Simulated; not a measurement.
Total energies of HfCp*F3 (C₁₀H₁₅F₃Hf) from the program at PBE0-D4/def2-SVP, gas phase (1 Eh = 27.2114 eV = 2625.5 kJ/mol). The reference geometry is relaxed at r2SCAN-D4/def2-SVP.

```csv
state,geometry,energy (Eh)
charge 0 singlet,reference,-736.71989
charge 1 doublet,reference,-736.40802
charge -1 doublet,reference,-736.67522
free Hf atom (triplet),–,-47.83738
free C atom (triplet),–,-37.76066
free H atom (doublet),–,-0.50029
free F atom (doublet),–,-99.54906
```

In the def2 sets Hf takes a core potential; there is no spin–orbit coupling.

(1) Work out the vertical ionisation energy to the doublet.

(2) Work out the vertical electron affinity, to the doublet.

(3) Give the fundamental gap IE − EA, the Mulliken electronegativity (IE + EA)/2 and the hardness (IE − EA)/2.

(4) What is the binding energy per atom against free atoms?

(1) E(charge 1 doublet) − E(charge 0 singlet) = -736.40802 − (-736.71989) = 0.31187 Eh = 8.49 eV. For comparison, −ε of the highest occupied level is 6.87 eV at this level, 1.62 eV less.

(2) E(charge 0 singlet) − E(charge -1 doublet) = -736.71989 − (-736.67522) = -0.04467 Eh = -1.22 eV; negative, so the extra electron isn't bound. The basis lacks diffuse functions, which makes affinities too small.

(3) From the values in Eh: IE − EA = 0.31187 − (-0.04467) = 0.35654 Eh = 9.70 eV; (IE + EA)/2 = 3.64 eV; (IE − EA)/2 = 4.85 eV. The HOMO–LUMO gap of the same run is 6.57 eV, 3.13 eV smaller than the fundamental gap.

(4) Atoms: 1 × (-47.83738) + 10 × (-37.76066) + 15 × (-0.50029) + 3 × (-99.54906) = -731.59551 Eh. Binding: -731.59551 − (-736.71989) = 5.12438 Eh = 139.44 eV, or 4.81 eV for each of 29 atoms (no zero-point energy, no counterpoise term).

At PBE0-D4/def2-SVP the highest occupied level of the charge -1 doublet lies above zero (up to 2.82 eV). By energy differences it is unbound by 1.22 eV (vertical, to the charge 0 singlet, at PBE0-D4/def2-SVP) and held by the finite basis.

Cost: 3 timed runs behind this (PBE0-D4/def2-SVP single point; inputs of 29 atoms) took 17 s to 3.6 min of wall time each, on 4 threads of Arm Neoverse V1. Launch command: `dft run in.yaml --threads 4 --pin off --events-out ev --progress --plain --max-ram 6963MiB`. The hosts were shared, so the times are rough. The program was a development build.
